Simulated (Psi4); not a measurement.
H$_{3}$BeFSi, singlet, at a GFN2-xTB geometry (such geometries of metal compounds can be far from the true shape).

Here is a job for Psi4.
```
memory 2 GB

molecule {
0 1
Be   -0.20220598    0.63604609   -0.58061368
F    -0.55363193    1.63529821   -1.46108771
Si    0.31409130   -0.93152437    0.83348710
H     0.42470512   -2.29940347    0.30474955
H    -0.62253989   -1.12776783    1.95064117
H     1.59206787   -0.79335583    1.54803406
}

set {
  basis pcseg-1
}

energy('b3lyp')
print_variables()
```

**Question.** What does this run give for the dipole moment, number of basis functions, nuclear repulsion energy?

**Answer.** 
dipole moment: 0.13 D
number of basis functions: 56
nuclear repulsion energy: 67.3248 Eh
